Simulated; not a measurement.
C2H4AlO, SMILES `[CH3][Al-][CH]=O` (charge -1, multiplicity 3).

Cartesian coordinates (Å):
SMILES: [CH3][Al-][CH]=O
```xyz
8

C     -1.4511    -0.0550    -0.1029
Al     0.2483    -0.7146    -0.9778
C      1.8803    -0.0118    -0.1197
O      3.0994    -0.1258    -0.2912
H     -2.0780     0.5213    -0.7919
H     -1.1893     0.6002     0.7388
H     -2.0623    -0.8748     0.2899
H      1.5527     0.6605     0.7424
```
Charge -1, spin multiplicity 3.

Task: Give the CASSCF energy (for this triplet, equal to the ROHF energy) and the corrected energy for frozen-core SC-NEVPT2@CASSCF(2e,2o)/aug-cc-pVTZ // PBE0-D3(BJ)/def2-TZVPD.

Result: 
```yaml
CASSCF energy: -394.8611 Ha
corrected_energy: -395.5108 Ha
```
